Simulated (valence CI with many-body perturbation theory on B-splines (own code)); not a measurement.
# Which ion has this spectrum?

A relativistic CI+MBPT calculation for an atom or ion with 40 electrons gives these levels (cm⁻¹):

| J | Parity | E | g |
| --- | --- | --- | --- |
| 0 | even | 0 |  |
| 1 | even | 1226115 | 1.49 |
| 4 | even | 1296231 | 1.04 |
| 2 | even | 1320132 | 1.16 |
| 3 | even | 1335441 | 1.08 |
| 2 | even | 2496834 | 1.36 |
| 0 | even | 2502910 |  |
| 4 | even | 2522213 | 1.12 |
| 3 | even | 2531742 | 1.19 |
| 5 | even | 2551658 | 1.08 |
| 6 | even | 2571025 | 1.06 |
| 1 | even | 2584916 | 1.01 |
| 3 | even | 2594063 | 1.03 |
| 4 | even | 2604932 | 1.03 |

The energies are calculated, and their last digits are not significant.

(1) Which is it?
A. Mc75+
B. Cn72+
C. Mt69+
D. Nh73+

Answers

(1) B. Cn72+, ground level (4d3/2^4) J=0.

Timing: the run behind this took 40 s of wall time on one thread of Intel Xeon at 2.3 GHz. The host was shared with other jobs.
